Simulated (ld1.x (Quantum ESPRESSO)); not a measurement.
# radon TM: all-electron and pseudo phase curves

- Element: radon (Rn)
- Generator: ld1.x (Quantum ESPRESSO) 7.5
- Type: norm-conserving Troullier–Martins (Kleinman–Bylander form)
- Functional: PBE
- Relativity: fully relativistic
- Frozen core: [Xe] 4f14
- Valence charge: 18
- Reference configuration: 5d10 6s2 6p6
- Partial waves: 6p (bound): rc 1.70 bohr; 5d (bound): rc 1.20 bohr; 6s (bound): rc 1.75 bohr
- Local potential: the s channel
- Core correction: Bessel-smoothed model core inside 1.20 bohr

Open shells are filled in proportion to 2j + 1 (rel_dist='average').

The phase is arctan(r·u′/u) with u = r·R(r), unwrapped; energies in Ry, scanned from -5 to 5 Ry. A pole is an energy at which the radial function vanishes at the test radius. The pseudo phase is shifted by a multiple of π to meet the all-electron one at the reference energy, and phase errors are pseudo minus all-electron; the curves can meet again beyond the range given. Levels narrower than the energy grid can be missing from the lists of poles.

```json
{"channel": "s", "radius (bohr)": "1.90", "reference energy (Ry)": "-1.60", "poles, all-electron": "2.48", "poles, pseudo": "2.20", "unbroken range about the reference energy with phases within 0.05 rad": "below 4.9", "phase error 1 Ry above the reference energy (rad)": "-0.003"}
{"channel": "p1/2", "radius (bohr)": "1.90", "reference energy (Ry)": "-0.76", "poles, all-electron": "4.53", "poles, pseudo": "4.07", "unbroken range about the reference energy with phases within 0.05 rad": "the whole range", "phase error 1 Ry above the reference energy (rad)": "-0.007"}
{"channel": "p3/2", "radius (bohr)": "1.90", "reference energy (Ry)": "-0.50", "poles, all-electron": "none", "poles, pseudo": "4.76", "unbroken range about the reference energy with phases within 0.05 rad": "below 1.1", "phase error 1 Ry above the reference energy (rad)": "-0.031"}
{"channel": "d3/2", "radius (bohr)": "1.90", "reference energy (Ry)": "-3.57", "poles, all-electron": "-3.11", "poles, pseudo": "-3.10", "unbroken range about the reference energy with phases within 0.05 rad": "below 0.4", "phase error 1 Ry above the reference energy (rad)": "+0.007"}
{"channel": "d5/2", "radius (bohr)": "1.90", "reference energy (Ry)": "-3.25", "poles, all-electron": "-2.71", "poles, pseudo": "-2.70", "unbroken range about the reference energy with phases within 0.05 rad": "below 0.8", "phase error 1 Ry above the reference energy (rad)": "+0.006"}
```

Phases in the p3/2 channel:

| E (Ry) | all-electron | pseudo |
| --- | --- | --- |
| -5.00 | 1.309 | 1.290 |
| -4.48 | 1.288 | 1.270 |
| -3.96 | 1.262 | 1.246 |
| -3.44 | 1.230 | 1.216 |
| -2.92 | 1.190 | 1.177 |
| -2.40 | 1.136 | 1.125 |
| -1.88 | 1.061 | 1.052 |
| -1.36 | 0.949 | 0.944 |
| -0.84 | 0.769 | 0.767 |
| -0.32 | 0.461 | 0.460 |
| 0.20 | -0.028 | -0.043 |
| 0.72 | -0.556 | -0.596 |
| 1.24 | -0.916 | -0.967 |
| 1.76 | -1.127 | -1.180 |
| 2.28 | -1.256 | -1.310 |
| 2.80 | -1.341 | -1.396 |
| 3.32 | -1.401 | -1.458 |
| 3.84 | -1.446 | -1.505 |
| 4.36 | -1.482 | -1.545 |
| 4.88 | -1.510 | -1.579 |

Run time: the calculation behind this needed 1.8 s on one thread (processor not recorded).
